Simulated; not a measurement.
A set of 12 reactions (hydrogenolysis), with CCSD(T)/CBS values in kJ/mol:

| reaction | ΔE |
| --- | --- |
| `NC(F)(F)[SiH3]` + H₂ → `FC(F)[SiH3]` + NH₃ | -50.0 |
| `NC([TeH])[SiH2]F` + H₂ → `F[SiH2]C[TeH]` + NH₃ | -99.5 |
| `N[Si](N)(Cl)Cl` + H₂ → `N[SiH](Cl)Cl` + NH₃ | 56.1 |
| `F/C=C(\[SiH3])CF` + H₂ → `F/C=C\CF` + SiH₄ | -18.3 |
| `C[Se]B(Cl)Cl` + H₂ → `ClBCl` + `C[SeH]` | 55.0 |
| `C/C=C/C(F)F` + H₂ → `C=CC(F)F` + CH₄ | -55.0 |
| `CCC(C)C#N` + H₂ → `CCCC#N` + CH₄ | -61.3 |
| `Nc1cccnc1` + H₂ → `c1ccncc1` + NH₃ | -70.6 |
| `N[SiH2]C[SiH](N)Cl` + H₂ → `C[SiH](N)Cl` + `N[SiH3]` | 2.4 |
| `C[Se]B(Cl)Cl` + H₂ → `C[Se]BCl` + HCl | 58.1 |
| `N#C[SiH2]N[SiH3]` + H₂ → `N#C[SiH3]` + `N[SiH3]` | 46.9 |
| `C=C[SiH](O)S[SiH2]O` + H₂ → `C=C[SiH2]O` + `O[SiH2]S` | 66.3 |

Isolated molecules relaxed with PBE0-D4/def2-TZVP; ΔE leaves out vibrations. CCSD(T)/CBS is the MP2 limit (def2-TZVPP, def2-QZVPP) plus CCSD(T) − MP2 in def2-TZVPP, frozen cores. This one scheme is used for every species. Double bonds are as drawn, so ΔE can hold a change between cis and trans. Functionals use def2-TZVPP. B3LYP here is the variant with VWN-RPA as its local correlation; programs differ in this. def2 core potentials past Kr. For Se, Te outer-core shells are correlated without core-valence functions, which leaves a few kJ/mol of doubt a bond. Scalar relativity is left out up to krypton. One conformer a species, not always the lowest.

(1) Give the mean, mean absolute and largest difference (level minus CCSD(T)/CBS, kJ/mol) for: PBE-D4, r2SCAN-D4, B3LYP-D4, ωB97X-V, ωB97M-V, B3LYP, SCS-MP2/def2-TZVPP, CCSD/def2-TZVPP, CCSD(T)/def2-TZVPP, HF/def2-QZVPP, MP2/def2-QZVPP, SCS-MP2/def2-QZVPP, MP2/CBS(def2), CCSD/CBS(def2). (Best estimate.)

The largest T1 diagnostic in the set is 0.013, for `N#C[SiH3]` (customary mark 0.02).

CCSD(T)/CBS is a level of theory with its own doubt, and the functionals carry their triple-zeta basis error, so these figures describe this set and don't rank the functionals.

## Answers

(1) The program gave:
```tsv
level	mean	mean absolute	largest
PBE-D4	5.8	7.6	21.6
r2SCAN-D4	5.0	5.8	16.0
B3LYP-D4	0.4	3.6	10.2
ωB97X-V	-1.7	3.6	-9.6
ωB97M-V	-0.1	2.3	-7.5
B3LYP	-12.8	13.1	-24.9
SCS-MP2/def2-TZVPP	-1.8	2.4	-6.2
CCSD/def2-TZVPP	-7.9	7.9	-14.0
CCSD(T)/def2-TZVPP	-2.1	2.3	-5.2
HF/def2-QZVPP	-27.2	27.2	-46.1
MP2/def2-QZVPP	6.5	6.5	11.7
SCS-MP2/def2-QZVPP	-0.9	1.8	-4.8
MP2/CBS(def2)	7.5	7.5	14.4
CCSD/CBS(def2)	-5.8	5.8	-8.8
```

Wall-clock times of runs on species here (2 to 15 atoms): PBE-D4/def2-TZVPP single point (31 runs), 0.1 to 21 s each on 2 to 4 threads, plus one NVIDIA H100 GPU for 4 of the runs; wB97X-V/def2-TZVPP single point (31 runs), 0.15 to 21 s each on 2 to 4 threads, plus one NVIDIA H100 GPU for 4 of the runs; wB97M-V/def2-TZVPP single point (31 runs), 0.15 to 25 s each on 2 to 4 threads, plus one NVIDIA H100 GPU for 4 of the runs; PBE0-D4/def2-TZVP vibrational analysis (26 runs), 0.15 s to 4.7 min each on 2 to 4 threads, plus one NVIDIA H100 GPU for 3 of the runs. They ran on various AMD EPYC, Arm Neoverse and Intel Xeon processors (where recorded). Some hosts and some GPUs were shared, so the times are rough. The program was a development build.
